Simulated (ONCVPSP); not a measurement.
**How hard is this Cr (Z = 24) ONCV potential?**

ONCVPSP 4.0.1 input, shortened (lines: element, Z, core and valence counts, functional; n l f; lmax; l rc ep ncon nbas qcut; lloc lpopt rc5 dvloc0; l nproj debl; icmod fcfact rcfact), PBE, scalar-relativistic:

```
  Cr 24.00    3    4        4      upf
    1    0    2.00
    2    0    2.00
    2    1    6.00
    3    0    2.00
    3    1    6.00
    3    2    5.50
    4    0    0.50
    2
    0    1.40    0.00    3    6    8.40
    1    1.15    0.00    4    8   11.30
    2    1.25    0.00    5   10   12.50
    4    5    1.05    3.00
    0    3    2.80
    1    2    1.40
    2    3    3.60
    0    0.00    0.00
```

In the p channel the program set the typed energies aside and used -1.623, 0.250 Ha.

Q: For each optimised wave give the share of its norm inside rc, the residual kinetic energy above qcut (Ha) and the cutoffs (Ha) for errors of 10, 1, 0.1 and 0.01 mHa per electron.

A:

| wave | norm inside rc | residual KE | 10 mHa | 1 mHa | 0.1 mHa | 0.01 mHa |
| --- | --- | --- | --- | --- | --- | --- |
| 3s | 0.918 | 4.7e-06 | 16.6 | 23.9 | 28.9 | 33.6 |
| 4s | 0.029 | 1.1e-06 | 5.3 | 18.6 | 26.0 | 31.0 |
| s projector 3 | 0.060 | 1.3e-05 | 14.8 | 24.8 | 30.9 | 35.9 |
| 3p | 0.725 | 8.1e-07 | 19.3 | 24.8 | 45.5 | 55.3 |
| p projector 2 | 0.052 | 2.7e-07 | 15.0 | 21.1 | 27.7 | 50.6 |
| 3d | 0.475 | 8.2e-05 | 48.5 | 60.1 | 74.1 | not reached |
| d projector 2 | 0.092 | 3.7e-05 | 52.4 | 64.7 | 74.2 | 129.5 |
| d projector 3 | 0.098 | 2.0e-04 | 58.9 | 71.2 | 82.5 | 152.5 |

The occupied waves need 60 Ha and 74 Ha for 1 and 0.1 mHa. 4 of 4 tests not solved or not reliable.

The ONCVPSP run behind this took 5.2 s of wall time on one thread (processor not recorded).
